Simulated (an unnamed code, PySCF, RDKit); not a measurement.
Constitutional and geometric isomers with formula C3H7N. Isolated molecules, 0 K electronic values unless said otherwise. One relaxed conformer stands for each flexible species; it need not be the lowest. Strings in code marks are SMILES.

Quantity: electronic energy of isomers of C3H7N relative to `CC(C)=N`, in kJ/mol. Force-field values (RDKit) are differences of steric energies, which aren't made for comparing isomers with other bonds.

Level 1: frozen-core CCSD(T)/cc-pVDZ // PBE0-D3(BJ)/def2-TZVP (unnamed code)
Level 2: BLYP/cc-pVTZ // PBE0-D3(BJ)/def2-TZVP (unnamed code)
Level 3: PBE-D3(BJ)/def2-TZVP // PBE0-D3(BJ)/def2-TZVP (PySCF)
Level 4: UFF, relaxed from the DFT geometry (RDKit)

| species | level 1 | level 2 | level 3 | level 4 |
|---|---|---|---|---|
| `C/C=N/C` | 32.56 | 27.10 | 32.41 | -11.07 |
| `C/C=N\C` | 49.3 | 43.6 | 46.6 | -1.10 |
| `[H]/N=C\CC` (C–C–C–N torsion 122°) | 22.11 | 24.50 | 26.64 | -8.70 |
| `C=CCN` | 63.2 | 58.0 | 59.2 | -4.44 |
| `C1CNC1` | 96.9 | 114.8 | 91.9 | 288.1 |
